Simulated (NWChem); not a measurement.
|  | SMILES | formula | geometry optimised at |
|---|---|---|---|
| A | F[SiH2][SeH] | SiH3SeF | B3LYP/6-31G* (spherical d) |
| B | [Al]([CH3])([OH])[F] | CH4AlFO | PBE0/def2-SVP |
| C | [Ag]([Cl])<-[NH3] | AgNH3Cl | PBE0/def2-SVP |
| D | N[Te]O | NH3TeO | PBE0/def2-SVP |

Task: Rank by lowest singlet excitation energy, lowest first, as NWChem gives it at B3LYP/def2-SVP, full TDDFT; def2 core potentials past Kr. Flexible species stand in one conformer each, which need not be the lowest.

Result: D (3.62 eV), C (4.20 eV), A (5.64 eV), B (7.20 eV)
